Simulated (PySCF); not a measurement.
## Removing the step error of a finite difference

System: C3H11BO2Si (SMILES C[Si](C)(C)B(O)O), singlet, at a GFN2-xTB geometry, atoms displaced at random by about 0.08 Å a coordinate. Level: PySCF with PBE0/STO-3G, gradient. Sums are taken with unrounded values, so a last digit can differ.

Central differences of the energy along y of atom 9 gave a gradient component of -0.002806 Eh/bohr at step 0.05 and -0.002380 Eh/bohr at step 0.2 (atomic units).

Task: Extrapolate to zero step.

Result: The leading error of a symmetric difference goes as h², so A(h) = A0 + c h². Then c = (-0.002380 - (-0.002806))/(0.2² - 0.05²) = 0.0114 (atomic units) and A0 = -0.002806 - c × 0.05² = -0.002835 Eh/bohr. The analytic value from the same program and level (with grid response) is -0.002833 Eh/bohr: the smaller step missed it by 0.000027, the extrapolation by -0.000001.
